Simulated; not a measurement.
`C[N](C)[Zn][O][SiH3]` + HCl → `C[N](C)[Zn][Cl]` + `O[SiH3]` at 700 K and 1 bar (ligand exchange at a Zn–O bond).

Program: an electronic-structure code. Geometries: PBE0-D4/def2-TZVP. ΔE: electronic, gas phase. CCSD(T)/CBS adds triple-zeta CCSD(T) − MP2 to the extrapolated MP2 energy (def2 sets, frozen cores). This one scheme is used for every species. Scalar relativity is left out up to krypton. One conformer a species, not always the lowest.

| species | CCSD(T)/CBS energy (Eh) | H − E (kJ/mol) | S (J/(mol·K)) |
| --- | --- | --- | --- |
| `C[N](C)[Zn][O][SiH3]` | -2278.90366 | 396.8 | 608.9 |
| HCl | -460.38127 | 38.4 | 211.8 |
| `C[N](C)[Zn][Cl]` | -2372.62212 | 294.3 | 481.4 |
| `O[SiH3]` | -366.69042 | 144.6 | 321.7 |

H − E and S are ideal-gas, rigid-rotor, harmonic terms from PBE0-D4/def2-TZVP, for one conformer and one mirror image of each species. 1 Eh = 2625.50 kJ/mol, R = 8.31446 J/(mol·K).

Task: By hand: ΔE, ΔH, ΔS and ΔG.

Result: ΔE = (-2372.62212) + (-366.69042) − (-2278.90366) − (-460.38127) = -0.02761 Eh = -72.5 kJ/mol. Δ(H − E) = 294.3 + 144.6 − 396.8 − 38.4 = 3.7, so ΔH = -68.8 kJ/mol. ΔS = 481.4 + 321.7 − 608.9 − 211.8 = -17.6 J/(mol·K). ΔG = -68.8 − 700 × (-17.6)/1000 = -56.5 kJ/mol.

Task: By hand: the equilibrium constant, and the temperature at which ΔG would vanish if ΔH and ΔS stayed fixed.

Result: log₁₀ K = −ΔG/(RT ln 10) = 4.2. ΔG = 0 at ΔH/ΔS = 3909 K, far beyond where these terms or the molecules hold.

ΔH outweighs TΔS. A doubt of 5 kJ/mol in ΔE shifts log₁₀ K by 0.4 here. Other conformers and mirror images would add mixing entropy, several J/(mol·K) or more a flexible species. Modes under 60 cm⁻¹, often nearly free rotors, make the harmonic entropy too high. These are equilibria of isolated gas molecules and say nothing of rates. Largest T1 diagnostic: 0.015 (customary marks: 0.02 for closed shells, 0.045 for open ones).

Wall times of runs on species here (2 to 15 atoms): PBE0-D4/def2-TZVP relaxation (4 runs), 0.65 s to 1.7 min each on 2 to 8 threads, plus one NVIDIA H100 GPU for one of the runs; PBE0-D4/def2-TZVP vibrational analysis (4 runs), 1.5 s to 2.9 min each on 2 to 8 threads, plus one NVIDIA H100 GPU for one of the runs. They ran on AMD EPYC 7R13 or Arm Neoverse V2 (where recorded). Some hosts and some GPUs were shared, so the times are rough. The program was a development build.
